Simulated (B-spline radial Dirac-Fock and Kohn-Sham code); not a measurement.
# Auger decay of the 3p1/2 hole in Fm²⁺

System: the Fm²⁺ ion, configuration 1s2 2s2 2p6 3s2 3p6 3d10 4s2 4p6 4d10 4f14 5s2 5p6 5d10 5f12 6s2 6p6, inside a Watson sphere of charge -2 and radius 2.4 Å (a model of the Madelung potential; inside it an electron's potential energy is raised by 12.0 eV).

Input of the calculation (task.json; shells as n, l, electrons):

```json
{"items": [{
  "Z": 100,
  "q": 2,
  "cfg": [[1, 0, 2], [2, 0, 2], [2, 1, 6], [3, 0, 2], [3, 1, 6], [3, 2, 10], [4, 0, 2], [4, 1, 6], [4, 2, 10], [4, 3, 14], [5, 0, 2], [5, 1, 6], [5, 2, 10], [5, 3, 12], [6, 0, 2], [6, 1, 6]],
  "A": 257,
  "rrms": 5.8852,
  "watson": [-2, 2.4],
  "do": ["binding", "quiet", "decay"],
  "holes": ["K", "L1", "L2", "L3", "M1", "M2", "M3", "M4", "M5", "N1", "N2", "N3", "N4", "N5", "N6", "N7"]
}]}
```

Run with: `python xray_run.py task.json out`

Model: independent-particle radiative and Coulomb Auger rates from relativistic LDA hole-state orbitals, with Dirac-Fock energies. Program: a radial finite-basis atomic code. Kinetic energies are configuration averages from the vacuum level; the two-hole energies are estimated from single-hole states.

| transition | kinetic energy (eV) | width (meV) | share (%) |
| --- | --- | --- | --- |
| M2-M4N1 | 10.73 | 863 | 5.2 |
| M2-M4N2 | 209.9 | 857 | 5.2 |
| M2-M3N4 | 242.5 | 196 | 1.2 |
| M2-M5N1 | 271.5 | 118 | 0.7 |
| M2-M3N5 | 311.1 | 334 | 2.0 |
| M2-M5N2 | 469.6 | 963 | 5.8 |
| M2-M4N3 | 590.7 | 433 | 2.6 |
| M2-M3N6 | – | 463 | 2.8 |
| M2-M3N7 | – | 355 | 2.1 |
| M2-M4N4 | 903.7 | 274 | 1.6 |
| M2-M4N5 | 969.8 | 538 | 3.2 |
| M2-M4N6 | – | 2680 | 16.1 |
| M2-M4N7 | – | 4250 | 25.6 |
| M2-M4O1 | 1539.3 | 215 | 1.3 |
| M2-M4O2 | 1623.6 | 181 | 1.1 |
| M2-M5N6 | – | 166 | 1.0 |
| M2-M5O2 | 1883.8 | 151 | 0.9 |
| M2-M4O6 | 2000.5 | 203 | 1.2 |
| M2-M4O7 | 2002.7 | 331 | 2.0 |
| M2-N2N3 | 3595.6 | 161 | 1.0 |
| M2-N2N4 | 3912.9 | 167 | 1.0 |
| M2-N2N5 | 3973.8 | 256 | 1.5 |
| M2-N2N7 | – | 171 | 1.0 |
| M2-N6N7 | – | 178 | 1.1 |

A dash stands for an energy that rests on an unreliable hole state.

Coster-Kronig rates are the weakest part of this model and often come out 1.5 to 2.5 times too large. The listed channels hold 87 % of the non-radiative rate. Summed by principal shells, of 16.6 eV in all: MMN 76.8 %, MMO 10.7 %, MNN 8.5 %, MNO 2.7 %, MMP 0.8 %, MNP 0.3 %.
